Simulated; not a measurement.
Geometry (Å), basis def2-TZVP:
```xyz
2

Ag    -0.66233    -0.51027    -0.84021
F      0.63367     0.56692     0.83264
```

Output of a run of the program:

```
WARN dft: RAYON_NUM_THREADS=1 ignored (pool sized by the plan → 1); use --threads N
Functional definition: B3LYP
integrals: 0.01 GiB planned
514 factors; their error is unknown
mean field: 0.20 GiB planned
mean field evaluation 1: about -6718.7773 eV, gradient 2.2e1 eV
mean field evaluation 2: about -6717.3102 eV, gradient 3.4e1 eV
mean field evaluation 4: about -6720.2733 eV, gradient 2.2e0 eV
mean field evaluation 8: about -6720.3214 eV, gradient 4.2e-2 eV
mean field evaluation 16: about -6720.3214 eV, gradient 4.7e-5 eV
mean field -6720.32142361 eV, -246.9672571201 hartree, gradient 4.7e-5 eV, S^2 0.752046; 0 other end points of the search recorded, 0 dependent functions left out
the calculation of the forces begins
reference -6720.32160248 eV, -246.9672636936 hartree; 15, 14 occupied and 56, 57 virtual orbitals, 514 factors
relax step   1: F+E_penalty+E_count = -6720.34961101 eV  Δ(F+E_penalty+E_count) = +0.000e0 eV  max|allowed force component| = 6.460e-1 eV/Å  Δτ_max = 0.0000 Å  (29 SCF iters, accepted)
these checks for a lower state are left out or cut short: starts, cluster_reference, orbital_swaps, neighbouring_geometries, increment
integrals: 0.01 GiB planned
514 factors; their error is unknown
mean field: 0.21 GiB planned
mean field -6720.46039781 eV, -246.9723643279 hartree, gradient 2.1e-5 eV, S^2 0.751839; 0 other end points of the search recorded, 0 dependent functions left out
the calculation of the forces begins
reference -6720.46057642 eV, -246.9723708915 hartree; 15, 14 occupied and 56, 57 virtual orbitals, 514 factors
relax step   2: F+E_penalty+E_count = -6720.48545856 eV  Δ(F+E_penalty+E_count) = -1.358e-1 eV  max|allowed force component| = 4.581e-2 eV/Å  Δτ_max = 0.1145 Å  (37 SCF iters, accepted)
these checks for a lower state are left out or cut short: starts, cluster_reference, orbital_swaps, neighbouring_geometries, increment
integrals: 0.01 GiB planned
514 factors; their error is unknown
mean field: 0.21 GiB planned
mean field evaluation 32: about -6720.4607 eV, gradient 2.1e-5 eV
mean field -6720.46069426 eV, -246.9723752222 hartree, gradient 2.1e-5 eV, S^2 0.751835; 0 other end points of the search recorded, 0 dependent functions left out
the calculation of the forces begins
reference -6720.46087274 eV, -246.9723817811 hartree; 15, 14 occupied and 56, 57 virtual orbitals, 514 factors
relax step   3: F+E_penalty+E_count = -6720.48573628 eV  Δ(F+E_penalty+E_count) = -2.777e-4 eV  max|allowed force component| = 1.275e-2 eV/Å  Δτ_max = 0.0058 Å  (32 SCF iters, accepted)
these checks for a lower state are left out or cut short: starts, cluster_reference, orbital_swaps, neighbouring_geometries, increment
integrals: 0.01 GiB planned
514 factors; their error is unknown
mean field: 0.21 GiB planned
mean field -6720.46071297 eV, -246.9723759097 hartree, gradient 2.1e-5 eV, S^2 0.751836; 0 other end points of the search recorded, 0 dependent functions left out
the calculation of the forces begins
reference -6720.46089147 eV, -246.9723824696 hartree; 15, 14 occupied and 56, 57 virtual orbitals, 514 factors
relax step   4: F+E_penalty+E_count = -6720.48575857 eV  Δ(F+E_penalty+E_count) = -2.229e-5 eV  max|allowed force component| = 2.526e-5 eV/Å  Δτ_max = 0.0012 Å  (34 SCF iters, accepted)
integrals: 0.01 GiB planned
514 factors; their error is unknown
mean field: 0.21 GiB planned
mean field -6720.46071297 eV, -246.9723759097 hartree, gradient 2.0e-5 eV, S^2 0.751836; 1 other end points of the search recorded, 0 dependent functions left out
the calculation of the forces begins
reference -6720.46089147 eV, -246.9723824696 hartree; 15, 14 occupied and 56, 57 virtual orbitals, 514 factors
Total energy: -6720.48593707 eV, -246.9733028784 hartree
Atom 0 at    -0.597335    -0.456250    -0.756319 Å, force     0.000020     0.000016     0.000025 eV/Å
Atom 1 at     0.568676     0.512900     0.748749 Å, force    -0.000020    -0.000016    -0.000025 eV/Å
Dipole moment:    -0.250712    -0.208383    -0.323615 e Å
```

Write an input that produces this run.

This is not unique; one that fits is 
Input:
```yaml
crystal:
  periodic: [false, false, false]
  atoms:
    - {symbol: Ag, position_ang: [-0.66232652, -0.51026914, -0.84020898]}
    - {symbol: F, position_ang: [0.63366820, 0.56691895, 0.83263927]}
basis:
  gaussian:
    orbitals: def2-TZVP
hamiltonian:
  xc: b3lyp
  dispersion: d3bj
total_charge: -1
magnetization: {spin_polarized: true, initial_magnetization: 1}
relax: {f_tol: 0.002, max_steps: 150}
```
